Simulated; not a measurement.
In(CNMe)H3 (C2H6InN), relaxed as a singlet with RKS PBE-D4/def2-SVP, starting from the GFN2-xTB geometry. Force threshold 0.02 eV/Å.

In the def2 sets In takes a core potential; there is no spin–orbit coupling. Another isomer (singlet) lies 0.89 eV lower at PBE0-D4/def2-TZVP; other spin states weren't run for this one.

Start:

```csv
atom,x (Å),y (Å),z (Å)
C1,0.220,0.075,0.078
C2,-2.087,-0.746,-0.706
In3,2.347,0.839,0.795
N4,-0.819,-0.293,-0.277
H5,-2.351,-1.647,-0.154
H6,-2.045,-0.965,-1.773
H7,-2.828,0.032,-0.518
H8,2.415,2.203,-0.229
H9,3.217,-0.560,0.349
H10,1.932,1.061,2.435
```

```tsv
step	energy (eV)	largest force component (eV/Å)	SCF passes
1	-8825.9201	2.010	23
2	-8825.9897	0.290	29
3	-8825.9947	0.114	30
4 (rejected)	-8825.9946	0.111	21
5	-8825.9948	0.035	21
6	-8825.9949	0.003	23
```

Force components are those of the run's own axes.

End:

Cartesian coordinates in Å:
```
C 0.2185 0.0773 0.0748
C -2.1041 -0.7522 -0.7115
In 2.3741 0.8488 0.8027
N -0.8366 -0.2994 -0.2825
H -2.3849 -1.6696 -0.1570
H -2.0766 -0.9796 -1.7957
H -2.8671 0.0298 -0.5258
H 2.4528 2.2533 -0.2423
H 3.2710 -0.5868 0.3492
H 1.9529 1.0785 2.4882
```

By distances, no bond broke or formed. The bond that changes most is In3–H10, from 1.71 to 1.75 Å (atoms count from 1).

No frequencies were taken in this run, so the end may be a saddle point.

Run time 11 s (2 threads of Arm Neoverse V1 on a shared host).
